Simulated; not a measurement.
Results at the PBE0-D4/def2-TZVP geometry: HOMO–LUMO gap (PBE/def2-TZVPP) 6.40 eV; LUMO energy (B3LYP/def2-TZVPP) -0.27 eV; HOMO–LUMO gap (ωB97M-V/def2-TZVPP) 12.75 eV.

Each molecule was computed in one conformer, which needn't be the lowest.

Q: Which molecule gave them?
A. `OB(O)CF`
B. `C=C(C)C(F)Cl`
C. `O[Si]1(F)O[SiH2]1`
D. `BN[SiH]([SiH3])S`

A: A. The others give `C=C(C)C(F)Cl`: 5.12, -0.78, 11.63; `O[Si]1(F)O[SiH2]1`: 4.07, -1.32, 9.99; `BN[SiH]([SiH3])S`: 4.94, -0.67, 11.00.

B3LYP here is the variant with VWN-RPA as its local correlation; programs differ in this.

Wall-clock times of runs on species here: PBE0-D4/def2-TZVP vibrational analysis (2 runs), 2.3 to 2.6 min each. They ran on 2 threads of Arm Neoverse V1. Shared hosts; development build.
